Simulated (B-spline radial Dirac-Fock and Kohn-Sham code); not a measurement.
# The Mc atom: differential elastic cross section for electrons at 100 keV

Calculated with a B-spline atomic structure program, using relativistic (Dirac) partial waves in the static field of the Dirac-Fock atom with Furness-McCarthy exchange, without polarisation or absorption potentials.

Input file task.json (cfg lists n, l and occupation; rrms is the nuclear radius in fm):

```json
{"items": [{
  "Z": 115,
  "q": 0,
  "cfg": [[1, 0, 2], [2, 0, 2], [2, 1, 6], [3, 0, 2], [3, 1, 6], [3, 2, 10], [4, 0, 2], [4, 1, 6], [4, 2, 10], [4, 3, 14], [5, 0, 2], [5, 1, 6], [5, 2, 10], [5, 3, 14], [6, 0, 2], [6, 1, 6], [6, 2, 10], [7, 0, 2], [7, 1, 3]],
  "A": 290,
  "rrms": 6.1036,
  "do": "elastic",
  "energies": [[100000, 0]],
  "theta": [0, 1, 2, 3, 5, 7, 10, 15, 20, 25, 30, 40, 50, 60, 70, 80, 90, 100, 110, 120, 130, 140, 150, 160, 170, 180]
}]}
```

Run with: `python xray2_run.py task.json out`

```csv
θ (°),dσ/dΩ (a₀²/sr),Sherman function
0,1130,0.000
1,257,0.000
2,56.9,0.000
3,18.5,0.000
5,3.87,0.001
7,1.35,0.001
10,0.430,0.001
15,0.116,-0.003
20,0.0459,-0.010
25,0.0213,-0.014
30,0.0110,-0.007
40,0.00375,0.059
50,0.00164,0.181
60,0.000914,0.257
70,0.000628,0.183
80,0.000499,-0.022
90,0.000431,-0.274
100,0.000392,-0.499
110,0.000368,-0.659
120,0.000354,-0.736
130,0.000346,-0.732
140,0.000342,-0.660
150,0.000340,-0.536
160,0.000340,-0.376
170,0.000341,-0.193
180,0.000341,0.000
```

The total elastic cross section is 1.25 a₀², the first transport cross section 0.00971 a₀² and the second, weighted with (3/2) sin²θ, 0.0189 a₀². The mean deflection is ⟨1 − cos θ⟩ = 0.00776, and 0.18 % of the collisions scatter beyond 90°.

On this grid of angles the cross section has a minimum near 160°.

Phase shifts modulo π (rad) for κ = −1 to −5: -0.200, 1.137, 0.312, -0.215, -0.592.
